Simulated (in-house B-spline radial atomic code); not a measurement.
Checks on a self-consistent run for Sg3+, [Rn] 5f14 6d2 9g1. Method: Dirac-Hartree-Fock, average of configuration, Fermi nucleus of rms radius 5.96664 fm. Calculated with an all-electron radial atomic-structure program (B-spline basis).

| orbital | q | ε (Eh) | <1/r> | <r²> | small-component weight |
| --- | --- | --- | --- | --- | --- |
| 1s1/2 | 2 | -6105.33775 | 162.551 | 0.000170397 | 0.17902 |
| 2s1/2 | 2 | -1217.35303 | 42.6798 | 0.00244479 | 0.043542 |
| 2p1/2 | 2 | -1179.90256 | 42.8607 | 0.00161815 | 0.043922 |
| 2p3/2 | 4 | -886.75090 | 26.9012 | 0.00276672 | 0.034523 |
| 3s1/2 | 2 | -325.58493 | 15.1739 | 0.0159901 | 0.015229 |
| 3p1/2 | 2 | -308.17736 | 15.1237 | 0.0141227 | 0.015243 |
| 3p3/2 | 4 | -237.64775 | 10.8919 | 0.020079 | 0.012485 |
| 3d3/2 | 4 | -211.00952 | 10.7721 | 0.0148333 | 0.01234 |
| 3d5/2 | 6 | -198.23055 | 10.0664 | 0.01637 | 0.01172 |
| 4s1/2 | 2 | -92.80923 | 6.47369 | 0.0723043 | 0.0057985 |
| 4p1/2 | 2 | -84.52373 | 6.37483 | 0.0708077 | 0.0057097 |
| 4p3/2 | 4 | -64.68361 | 4.9656 | 0.0948529 | 0.0047074 |
| 4d3/2 | 4 | -51.79850 | 4.78771 | 0.0912098 | 0.0044656 |
| 4d5/2 | 6 | -48.39903 | 4.53732 | 0.0983493 | 0.0042331 |
| 5s1/2 | 2 | -24.33380 | 2.93212 | 0.291181 | 0.0020487 |
| 5p1/2 | 2 | -20.71569 | 2.82173 | 0.306908 | 0.0019426 |
| 5p3/2 | 4 | -15.36635 | 2.29011 | 0.408272 | 0.0015562 |
| 4f5/2 | 6 | -31.45856 | 4.30323 | 0.0862619 | 0.0038635 |
| 4f7/2 | 8 | -30.49463 | 4.20988 | 0.089446 | 0.003767 |
| 5d3/2 | 4 | -10.02797 | 2.07255 | 0.479818 | 0.001319 |
| 5d5/2 | 6 | -9.22854 | 1.97075 | 0.519561 | 0.0012303 |
| 6s1/2 | 2 | -5.31084 | 1.25627 | 1.33251 | 0.00054443 |
| 6p1/2 | 2 | -4.03460 | 1.15368 | 1.55423 | 0.00047151 |
| 6p3/2 | 4 | -2.99722 | 0.922739 | 2.21396 | 0.00032691 |
| 5f5/2 | 6 | -3.03072 | 1.54827 | 0.832728 | 0.00080179 |
| 5f7/2 | 8 | -2.88676 | 1.50568 | 0.878583 | 0.00076524 |
| 6d3/2 | 0.8 | -1.64648 | 0.69107 | 3.83781 | 0.00018545 |
| 6d5/2 | 1.2 | -1.58573 | 0.654858 | 4.18889 | 0.00016674 |
| 9g7/2 | 0.44444 | -0.09924 | 0.0502259 | 865.459 | 2.7268e-06 |
| 9g9/2 | 0.55556 | -0.09927 | 0.0502727 | 864.832 | 2.7324e-06 |

Electron-electron repulsion V_ee = 14051.1357 hartree.

Problem. What total energy follows from the eigenvalues?

Solution. The eigenvalues count the repulsion twice, so E = Σqε - V_ee = -26669.749 - 14051.136 = -40720.885 hartree; the run printed -40720.885.

Problem. Does the Dirac virial theorem hold?

Solution. For a point nucleus E = -2c²Σq·w, with w the small-component weight. Here Σq·w = 1.0815 and c = 137.0360, so the ratio E/(-2c²Σq·w) is 1.002495; the finite nucleus accounts for the departure from 1.

Problem. What diamagnetic shielding (Lamb formula) and susceptibility (Langevin formula) do the radii give?

Solution. σ = (α²/3)Σq<1/r> = 1034.89/(3·137.036²) = 18370 ppm, and χ = -0.79199×10⁻⁶·Σq<r²> = -721.4×10⁻⁶ cm³/mol with Σq<r²> = 910.9 bohr². Both are non-relativistic formulas without the paramagnetism of open shells; for so heavy an element the full relativistic shielding is larger by tens of per cent and can be twice as large.

Cost: the calculation behind this took 6.9 s (wall time) on one thread (processor not recorded).
